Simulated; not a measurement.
## Reading a saddle point

A first-order saddle point of CH$_{6}$Cl$_{2}$Si, closed shell, PBE0-D4/def2-TZVP, with one imaginary mode of 1485i cm⁻¹:

```
10
angstrom
Si -0.2043 -0.8597 -0.2776
H 1.1781 -0.9465 0.6151
Cl 0.9096 -1.5568 -1.8712
Cl -1.0776 -2.0619 1.1571
H -1.4330 -0.4915 -1.0225
H 0.7973 0.0924 0.5386
C 0.0052 1.1838 0.2009
H 0.7690 1.7102 0.7902
H -0.9616 1.3406 0.6805
H 0.0175 1.5896 -0.8112
```

Program: an electronic-structure code. Basis: def2-TZVPP and def2-QZVPP. Cores are frozen in the correlated methods. Extrapolation: Hartree–Fock as exp(−7.88 √X), correlation as X^−2.97.

Question: Which contacts change along the imaginary mode, and what lies on either side? (A judgement: the text doesn't fix the answer.)

Answer: Computed: The step is SiH₂Cl₂ ([Cl][SiH2][Cl]) + CH₄ → CH₄Cl₂Si ([CH3][SiH]([Cl])[Cl]) + H₂, with the molecules in contact on both sides. Shortening one way: Si1–C7, H2–H6; lengthening the same way: Si1–H2, H6–C7.
| pair | one side (Å) | saddle (Å) | other side (Å) |
| --- | --- | --- | --- |
| Si1–C7 | 3.99 | 2.11 | 1.85 |
| H2–H6 | 2.86 | 1.11 | 0.75 |
| Si1–H2 | 1.47 | 1.65 | 3.67 |
| H6–C7 | 1.09 | 1.39 | 3.98 |

Question: Which side is lower, and how far does the saddle lie above each? (To be estimated.)

Answer: By the calculation: The side with Si1–H2, H6–C7 short is lower by 0.124 eV; the saddle lies 3.236 eV above it and 3.112 eV above the other (CCSD(T) at an estimated basis limit (MP2 extrapolated from triple and quadruple zeta, plus CCSD(T) − MP2 in triple zeta); electronic energies).

The T1 diagnostic stays at or below 0.010. The end structure is not quite a true minimum (one mode of 28i cm⁻¹).

Labels in which every atom is bracketed show which atoms are joined, not bond orders.

For scale, one of the runs: CCSD(T)/def2-TZVPP, 241 basis functions (an equivalent command: `dft run in.yaml --threads 4`). The run took 87 s on 4 CPU threads (shared host), with 4.3 GiB of host memory at its peak.
